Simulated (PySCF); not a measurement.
C2H5Se2, doublet, at a GFN2-xTB geometry, atoms displaced at random by about 0.03 Å a coordinate.

Here is a job for PySCF.
```python
from pyscf import gto, scf, dft

mol = gto.M(
    atom='''
C     2.343088   -0.081241    0.257633
Se    0.939849    0.006604   -0.809304
Se   -0.856027    0.274927    0.722826
C    -2.050804   -1.100967    0.064570
H     3.277787    0.277097   -0.066263
H     2.274736   -0.617652    1.243763
H    -3.026687   -0.979934    0.587856
H    -2.238509   -0.922762   -1.044266
H    -1.595859   -2.110792    0.174353
''',
    basis='sto-3g',
    charge=0,
    spin=1,
    verbose=4,
)

mf = dft.UKS(mol)
mf.xc = 'tpss'
mf.kernel()
g = mf.nuc_grad_method()
grad = g.kernel()
```

What is the computed dipole moment (TPSS/STO-3G, gradient (PySCF))?

1.14 D

Estimate the nuclear repulsion energy that TPSS/STO-3G, gradient returns for this input.

523.9547 Eh

Estimate the total energy that TPSS/STO-3G, gradient returns for this input.

-4827.8865 Eh

These values belong to the state on which the SCF converged, which isn't shown to be the lowest.

Roughly what does it cost on one core?

around 15 core-seconds (rough).
